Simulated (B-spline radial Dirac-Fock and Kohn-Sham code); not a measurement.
# Electron momentum distribution of Rn¹⁵⁺: Compton profiles

System: the Rn¹⁵⁺ ion in the configuration [Xe] 4f14 5d3.

Calculated with a radial finite-basis atomic code, using the impulse approximation on configuration-average Dirac-Fock orbitals. pz is in atomic units of momentum; subshell profiles are per electron, for a selection of subshells; open shells are spread over both j values by their weights.

```
 pz   J total   J 4p3/2   J 4d5/2   J 5p1/2   J 5d5/2
  0     5.064    0.0883    0.0675     0.172     0.153
0.3     5.044    0.0883    0.0675     0.172     0.153
0.4     5.028    0.0883    0.0675     0.171     0.153
0.5     5.008    0.0883    0.0675     0.171     0.153
0.6     4.982    0.0883    0.0675     0.171     0.153
0.8     4.916    0.0882    0.0675     0.169     0.152
  1     4.828    0.0880    0.0675     0.166     0.152
1.2     4.720    0.0878    0.0675     0.160     0.150
1.4     4.590    0.0873    0.0674     0.153     0.148
1.6     4.443    0.0867    0.0674     0.143     0.144
1.8     4.281    0.0859    0.0673     0.131     0.138
  2     4.110    0.0847    0.0672     0.118     0.130
2.5     3.677    0.0806    0.0667    0.0822     0.102
  3     3.291    0.0746    0.0655    0.0511    0.0710
  4     2.747    0.0581    0.0605    0.0184    0.0248
  5     2.373    0.0397    0.0516    0.0129   0.00914
  7     1.687    0.0141    0.0291   0.00992   0.00699
 10    0.9759   0.00618   0.00772   0.00211   0.00272
 15    0.4838   0.00419   0.00248   0.00115  0.000482
 20    0.2731   0.00117   0.00216  0.000496  0.000434
 30    0.1079  0.000402  0.000651  7.33e-05  0.000143
 40   0.05125  0.000299  0.000148  6.59e-05  3.26e-05
 60   0.01665  7.20e-05  9.76e-06  2.48e-05  2.15e-06
100  0.003743  4.52e-06    < 1e-6  2.71e-06    < 1e-6
```

J(0) = 5.064. The 5p3/2 subshell gives the largest part, 15 %.

Mean momentum ⟨p⟩ by subshell (a.u.): 1s1/2 98.3, 2s1/2 35.0, 2p1/2 45.7, 2p3/2 38.2, 3s1/2 17.5, 3p1/2 20.9, 3p3/2 18.6, 3d3/2 22.4, 3d5/2 21.7, 4s1/2 9.26, 4p1/2 10.4, 4p3/2 9.49, 4d3/2 10.6, 4d5/2 10.3, 4f5/2 11.1, 4f7/2 11.0, 5s1/2 4.61, 5p1/2 4.99, 5p3/2 4.63, 5d3/2 4.83, 5d5/2 4.73.
